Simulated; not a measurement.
Geometry optimisation, DFT PBE, scalar-relativistic, plane waves, PAW.

The input (input.yaml):

```yaml
crystal:
  lattice:
    - [7.53, 0.0, 0.0]
    - [-3.765, 6.521171, 0.0]
    - [0.0, 0.0, 12.0]
  atoms:
    - { symbol: B, position: [0.0, 0.0, 0.0833333] }
    - { symbol: "N", position: [0.2222222, 0.1111111, 0.0833333] }
    - { symbol: B, position: [0.0, 0.3333333, 0.0833333] }
    - { symbol: "N", position: [0.2222222, 0.4444444, 0.0833333] }
    - { symbol: B, position: [0.0, 0.6666667, 0.0833333] }
    - { symbol: "N", position: [0.2222222, 0.7777778, 0.0833333] }
    - { symbol: B, position: [0.3333333, 0.0, 0.0833333] }
    - { symbol: "N", position: [0.5555556, 0.1111111, 0.0833333] }
    - { symbol: B, position: [0.3333333, 0.3333333, 0.0833333] }
    - { symbol: "N", position: [0.5555556, 0.4444444, 0.0833333] }
    - { symbol: B, position: [0.3333333, 0.6666667, 0.0833333] }
    - { symbol: "N", position: [0.5555556, 0.7777778, 0.0833333] }
    - { symbol: B, position: [0.6666667, 0.0, 0.0833333] }
    - { symbol: "N", position: [0.8888889, 0.1111111, 0.0833333] }
    - { symbol: B, position: [0.6666667, 0.3333333, 0.0833333] }
    - { symbol: "N", position: [0.8888889, 0.4444444, 0.0833333] }
    - { symbol: B, position: [0.6666667, 0.6666667, 0.0833333] }
    - { symbol: "N", position: [0.8888889, 0.7777778, 0.0833333] }
    - { symbol: Si, position: [0.5872388, 0.2021165, 0.2325] }
    - { symbol: H, position: [0.5132048, 0.0180438, 0.308] }
    - { symbol: H, position: [0.6612727, 0.3861893, 0.308] }
basis:
  ecutwfc: 420.0
kpoints:
  mp_grid: { grid: [2, 2, 1] }
hamiltonian:
  xc: pbe
  pseudopotentials: { kind: paw, paw: { folder: soft_1 } }
scf:
  occupations: { method: gaussian, width: 0.02 }
  lower_state_search: "off"
relax:
  f_tol: 0.03
  max_steps: 60
  adjacent_minimum: "off"
output:
  write_density: true
  write_potential: true
  elf: true
  volumetric_format: npy
```

Command:

```bash
$ dft run input.yaml --threads 1 --pin off --max-ram 3072MiB --backend cpu --events-out ev --progress --plain --runs-dir out
```

Q: Where does it end, and by what steps?

A: It converged. Limits of this set-up: slab without dipole correction, no dispersion correction for a molecule that may bind weakly. After 19 steps the energy has fallen by 3.489 eV; H20 moved furthest, 1.22 Å. Parted: B15–Si19 (1.99 → 2.89 Å).

```
step  energy less start (eV)  largest force component (eV/Å)  accepted
   0                  0.0000                           4.877       yes
   1                 -0.8933                           2.851       yes
   2                 -1.4003                           1.478       yes
   3                 -1.9020                           1.345       yes
   4                 -2.4834                           1.483       yes
   5                 -2.9722                           1.469       yes
   6                 -3.2359                           0.774       yes
   7                 -3.3747                           0.268       yes
   8                 -3.4105                           0.113       yes
   9                 -3.4176                           0.185       yes
  10                 -3.4205                           0.045       yes
  11                 -3.4271                           0.059       yes
  12                 -3.4284                           0.505       yes
  13                 -3.4483                           0.198       yes
  14                 -3.4627                           0.173       yes
  15                 -3.4775                           0.057       yes
  16                 -3.4805                           0.374       yes
  17                 -3.4830                           0.137       yes
  18                 -3.4887                           0.034       yes
  19                 -3.4891                           0.028       yes
```

```xyz
21
Lattice="7.5300 0.0000 0.0000 -3.7650 6.5212 0.0000 0.0000 0.0000 12.0000" Properties=species:S:1:pos:R:3
B 0.039 0.056 0.941
N 1.292 0.783 0.948
B -1.215 2.230 0.953
N 0.037 2.956 0.925
B -2.473 4.405 0.960
N -1.217 5.129 0.971
B 2.528 0.048 1.063
N 3.804 0.781 1.212
B 1.292 2.231 0.942
N 2.547 2.955 0.945
B 0.039 4.403 0.953
N 1.294 5.126 0.950
B 5.082 0.044 1.072
N 6.317 0.782 0.946
B 3.800 2.253 1.060
N 5.058 2.955 0.973
B 2.549 4.404 0.942
N 3.804 5.128 0.954
Si 4.049 0.643 3.448
H 2.592 0.167 3.508
H 3.651 2.123 3.514
```

Whether the end is a true minimum wasn't checked by a vibrational analysis.

The run took 2.5 min on 1 thread of Arm Neoverse V2, on a shared host, peak memory 0.7 GiB.
